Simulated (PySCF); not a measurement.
**Spectroscopy problems**

Calculated, not measured (PySCF 2.14.0 with density-fitted response routines): geometry: GFN2-xTB, NMR shieldings at PBE0/pcSseg-1/GIAO, B3LYP/pcJ-1 coupling constants. Averaged over atoms made equivalent by symmetry, fast rotation or ring inversion, single conformer, no relativistic terms, gas phase.

Shifts are taken against calculated references (same method and geometry level): TMS for ¹H (σ = 31.72 ppm) and ¹³C (σ = 186.93 ppm). Multiplet labels drop J under 1 Hz and among equivalent protons, and merge close values. Unscaled 3J(H,H) run several per cent high. Where no couplings were computed, multiplicities follow the n + 1 count of equivalent neighbours, and m marks all less simple cases (inequivalent or close neighbours, rings, F or P nearby). Shifts are as computed. Against solution values, carbons near 30 ppm lie about +3 ppm off and those near 130 ppm about +5 ppm; carbons on Cl a further +6 ppm. Of 1211 compounds with measured shifts, 218 miss one by over three times the rms of a fit or turn the order of signals round; such compounds aren't used in these exercises. Carbons bonded to Cl come out too deshielded.

Q: C$_{10}$H$_{7}$ClO. ¹H NMR (400 MHz, computed): δ 9.04 (s, 1H), 7.99 (d, 1H), 7.55 (d, 1H), 2.89 (s, 1H), 2.81 (s, 3H). ¹³C{¹H} NMR (computed): δ 176.7, 152.2, 148.6, 146.0, 136.7, 133.9, 125.3, 88.8, 87.4, 27.1. What is it?

A: SMILES C1=C(C#C)C=CC(C)=C1C(=O)Cl. Rings plus π bonds: 7 (1 ring in the answer). 10 carbon signals for 10 carbons: no two carbons are equivalent. Carbon types of the structure: 5 × C, 4 × CH, 1 × CH3, which accounts for all hydrogens. δC 176.7: carbonyl carbon. δC 88.8: terminal alkyne carbon; the triple bond shields along its axis, which puts it between sp3 and sp2 carbons. δC 87.4: alkyne carbon; sp carbons lie upfield of alkene carbons because the cylindrical π system leaves one tensor component strongly shielded. δH 9.04, 7.99, 7.55: hydrogen on an aromatic CH.

This is the structure that produced the data.

Q: C$_{5}$HN. ¹H NMR (500 MHz, computed): δ 1.34 (s, 1H). ¹³C{¹H} NMR (computed): δ 112.3 (C), 76.2 (CH), 73.6 (C), 71.7 (C), 54.8 (C). What is it?

A: Cyanopolyynes (C#CC#CC#N). The formula gives 6 degrees of unsaturation (no ring in the answer). 5 carbon signals for 5 carbons: no two carbons are equivalent. Carbon types of the structure: 4 × C, 1 × CH, which accounts for all hydrogens. δC 112.3: nitrile carbon; C≡N carbons fall here, among the sp2 signals but without a proton. δC 76.2: terminal alkyne carbon; sp carbons lie upfield of alkene carbons because the cylindrical π system leaves one tensor component strongly shielded. δC 73.6, 71.7, 54.8: alkyne carbon; sp carbons lie upfield of alkene carbons because the cylindrical π system leaves one tensor component strongly shielded. δH 1.34: hydrogen on a terminal alkyne carbon; it lies on the axis of the triple bond, in its shielding cone.

The data come from this structure; uniqueness wasn't tested.

Wall time of the runs: B3LYP/pcJ-1 indirect spin-spin coupling (7 atoms), 27 s; PBE0/pcSseg-1 NMR shielding (2 runs, 7 to 19 atoms), 10 to 80 s each. They ran on one thread of Arm Neoverse V1 (where recorded). The times give a sense of scale, and aren't a controlled comparison. Some hosts were shared with other jobs.
